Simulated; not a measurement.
trans-[Ni(NH3)2(en)2]2+ (C4H22N6Ni²⁺), relaxed as a singlet with RKS PBE-D4/def2-SVP, starting from the PBE-D4/def2-SVP geometry of the charge +2 triplet. Force threshold 0.03 eV/Å.

The restricted singlet is unstable towards broken spin symmetry in Hartree–Fock (as tested in another run); at PBE-D4/def2-SVP this wasn't settled. In the singlet geometry the species has come apart into loosely held pieces. The name describes the triplet; other states may take another shape. At PBE0-D4/def2-TZVP a triplet of charge 2 lies 0.51 eV below the restricted singlet, each at its own geometry.

Start:

Cartesian coordinates in Å:
```
Ni -0.001 0.000 0.001
N -0.925 -1.416 -1.385
H -1.108 -2.350 -0.984
H -0.370 -1.620 -2.231
H -1.843 -1.123 -1.757
N 0.932 1.407 1.389
H 0.618 1.323 2.369
H 0.778 2.403 1.164
H 1.959 1.329 1.451
N 1.300 0.728 -1.556
C 2.646 0.132 -1.342
C 2.498 -1.320 -0.907
N 1.617 -1.395 0.288
H 0.960 0.458 -2.492
H 1.386 1.754 -1.611
H 3.288 0.198 -2.245
H 3.164 0.716 -0.552
H 2.032 -1.917 -1.720
H 3.497 -1.770 -0.727
H 2.171 -1.164 1.128
H 1.332 -2.373 0.443
N -1.291 -0.699 1.582
C -2.339 0.333 1.796
C -2.807 0.863 0.449
N -1.636 1.371 -0.315
H -1.750 -1.588 1.329
H -0.824 -0.908 2.477
H -3.201 -0.052 2.380
H -1.900 1.158 2.397
H -3.279 0.046 -0.137
H -3.590 1.637 0.589
H -1.406 2.318 0.026
H -1.905 1.522 -1.299
```

```json
{"step": "1", "energy (eV)": "-54440.5316", "largest force component (eV/Å)": "0.903", "SCF passes": "67"}
{"step": "2", "energy (eV)": "-54440.9778", "largest force component (eV/Å)": "0.777", "SCF passes": "35"}
{"step": "3", "energy (eV)": "-54441.3745", "largest force component (eV/Å)": "0.443", "SCF passes": "34"}
{"step": "4", "energy (eV)": "-54441.6255", "largest force component (eV/Å)": "0.253", "SCF passes": "35"}
{"step": "5", "energy (eV)": "-54441.7309", "largest force component (eV/Å)": "0.457", "SCF passes": "26"}
{"step": "6", "energy (eV)": "-54441.7577", "largest force component (eV/Å)": "0.372", "SCF passes": "23"}
{"step": "7", "energy (eV)": "-54441.7755", "largest force component (eV/Å)": "0.103", "SCF passes": "22"}
{"step": "8", "energy (eV)": "-54441.7778", "largest force component (eV/Å)": "0.088", "SCF passes": "22"}
{"step": "9", "energy (eV)": "-54441.7841", "largest force component (eV/Å)": "0.034", "SCF passes": "22"}
{"step": "10", "energy (eV)": "-54441.7893", "largest force component (eV/Å)": "0.075", "SCF passes": "22"}
{"step": "11", "energy (eV)": "-54441.8128", "largest force component (eV/Å)": "0.300", "SCF passes": "21"}
{"step": "12", "energy (eV)": "-54441.8677", "largest force component (eV/Å)": "0.486", "SCF passes": "21"}
{"step": "13", "energy (eV)": "-54441.9705", "largest force component (eV/Å)": "0.454", "SCF passes": "22"}
{"step": "14", "energy (eV)": "-54442.0905", "largest force component (eV/Å)": "0.419", "SCF passes": "22"}
{"step": "15", "energy (eV)": "-54442.2125", "largest force component (eV/Å)": "0.166", "SCF passes": "21"}
{"step": "16", "energy (eV)": "-54442.2913", "largest force component (eV/Å)": "0.195", "SCF passes": "21"}
{"step": "17", "energy (eV)": "-54442.3558", "largest force component (eV/Å)": "0.137", "SCF passes": "21"}
{"step": "18", "energy (eV)": "-54442.4128", "largest force component (eV/Å)": "0.152", "SCF passes": "21"}
{"step": "19", "energy (eV)": "-54442.4543", "largest force component (eV/Å)": "0.268", "SCF passes": "21"}
{"step": "20", "energy (eV)": "-54442.4839", "largest force component (eV/Å)": "0.444", "SCF passes": "21"}
{"step": "21", "energy (eV)": "-54442.5090", "largest force component (eV/Å)": "0.164", "SCF passes": "21"}
{"step": "22", "energy (eV)": "-54442.5194", "largest force component (eV/Å)": "0.141", "SCF passes": "20"}
{"step": "23", "energy (eV)": "-54442.5243", "largest force component (eV/Å)": "0.085", "SCF passes": "22"}
{"step": "24", "energy (eV)": "-54442.5262", "largest force component (eV/Å)": "0.053", "SCF passes": "22"}
{"step": "25", "energy (eV)": "-54442.5268", "largest force component (eV/Å)": "0.020", "SCF passes": "23"}
```

Force components are those of the run's own axes.

End:

```xyz
33

Ni    0.418   -0.097   -0.181
N    -2.586   -2.689   -0.914
H    -2.759   -3.601   -0.463
H    -2.293   -2.923   -1.876
H    -3.526   -2.277   -1.025
N     0.069    3.275    2.012
H    -0.443    3.114    2.894
H    -0.199    4.232    1.731
H     1.056    3.354    2.300
N     1.795    0.864   -1.174
C     3.057    0.060   -1.169
C     2.649   -1.393   -1.323
N     1.588   -1.652   -0.299
H     1.476    0.993   -2.151
H     1.983    1.819   -0.827
H     3.754    0.382   -1.970
H     3.567    0.228   -0.199
H     2.211   -1.577   -2.325
H     3.512   -2.081   -1.206
H     2.034   -1.807    0.623
H     1.102   -2.538   -0.512
N    -0.966   -1.067    0.726
C    -1.913   -0.104    1.361
C    -2.076    1.035    0.375
N    -0.694    1.456    0.001
H    -1.528   -1.684    0.021
H    -0.621   -1.726    1.442
H    -2.880   -0.592    1.602
H    -1.478    0.262    2.313
H    -2.612    0.694   -0.534
H    -2.651    1.883    0.803
H    -0.312    2.112    0.787
H    -0.735    2.047   -0.844
```

Bonds lost: Ni1–N2, Ni1–N6 (atoms count from 1). The end holds 3 separate pieces.

No frequencies were taken in this run, so the end may be a saddle point.

It took 89 s on 8 threads of Arm Neoverse V1 on a shared host.
